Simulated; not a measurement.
Results of a calculation; reference values are marked as such.
Problem. Excited configurations of Rf V: one electron is placed in a higher orbital outside [Rn] 5f13. The ground configuration is [Rn] 5f14. Code: a radial shooting solver on a logarithmic mesh with Libxc functionals. Model: scalar-relativistic Kohn-Sham, LDA (Slater exchange, Perdew-Wang correlation), spin-polarised, spherical densities, point nucleus; open shells are filled with parallel spins first (spin-orbit coupling, left out, can overturn this in heavy ions). Excitation = E - E(ground); binding = E(ion) - E, where the ion is the core of charge +5; n* = 5/sqrt(2 binding) in atomic units, and the quantum defect is n - n*.

| outer orbital | excitation (eV) | binding (eV) | n* | quantum defect | eigenvalue (eV) | <r> (bohr) |
|---|---|---|---|---|---|---|
| 6d | 21.685 | 44.195 | 2.774 | 3.226 | -38.720 | 1.961 |
| 6f | 43.887 | 21.993 | 3.933 | 2.067 | -19.263 | 3.475 |
| 7p | 33.247 | 32.633 | 3.229 | 3.771 | -29.600 | 3.098 |
| 7d | 43.363 | 22.516 | 3.887 | 3.113 | -20.380 | 4.135 |
| 7f | 51.671 | 14.209 | 4.893 | 2.107 | -12.776 | 6.142 |

Estimate the row for 7s.

Solution. excitation (eV) 22.432; binding (eV) 43.447; n* 2.798; quantum defect 4.202; eigenvalue (eV) -39.414; <r> (bohr) 2.497. The Delta-SCF ionisation energy is 65.880 eV (NIST Atomic Spectra Database: 64 eV, theoretical). Self-interaction in the functional shifts the binding energies and quantum defects, so they are the method's values and not measured ones. Open shells are spherical and high-spin; term and fine-structure splittings are not resolved. Spin-orbit splitting is averaged out at the scalar-relativistic level.

Time and hardware: 8 timed runs behind this needed 0.37 to 0.42 s of wall time each (median 0.4 s), on one thread (processor not recorded).
